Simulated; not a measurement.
Geometry (Å), basis def2-TZVPD:
```xyz
3

Ge     0.00178    -0.00229     0.34279
F      0.71185     1.29401    -0.60448
F     -0.71818    -1.28585    -0.61432
```

Output of a run of the program:

```
WARN dft: RAYON_NUM_THREADS=1 ignored (pool sized by the plan → 1); use --threads N
Functional definition: wB97M-V
integrals: 0.07 GiB planned
808 factors; their error is unknown
integrals: 0.10 GiB planned
180 factors; integrals over basis functions are off by at most 6.4e-5 eV
mean field: 0.92 GiB planned
mean field evaluation 1: about -61951.3502 eV, gradient 1.8e1 eV
mean field evaluation 2: about -61951.7340 eV, gradient 1.8e1 eV
mean field evaluation 4: about -61952.4709 eV, gradient 9.8e-1 eV
mean field evaluation 8: about -61952.4830 eV, gradient 2.9e-2 eV
mean field evaluation 16: about -61952.6297 eV, gradient 5.6e-5 eV
mean field -61952.62966983 eV, -2276.7171473655 hartree, gradient 5.2e-5 eV, S^2 0.753785; 0 other end points of the search recorded, 0 dependent functions left out
reference -61952.62971245 eV, -2276.7171489318 hartree; 26, 25 occupied and 108, 109 virtual orbitals, 808 factors
Total energy: -61952.62971245 eV, -2276.7171489318 hartree
```

Q: Write an input that produces this run.

A: One answer among several that fit: 
Input:
```yaml
crystal:
  periodic: [false, false, false]
  atoms:
    - {symbol: Ge, position_ang: [0.00178174, -0.00229427, 0.34278814]}
    - {symbol: F, position_ang: [0.71184924, 1.29400621, -0.60448421]}
    - {symbol: F, position_ang: [-0.71818432, -1.28584881, -0.61431806]}
basis:
  gaussian:
    orbitals: def2-TZVPD
hamiltonian:
  xc: {name: wB97M-V}
total_charge: -1
magnetization: {spin_polarized: true, initial_magnetization: 1}
```
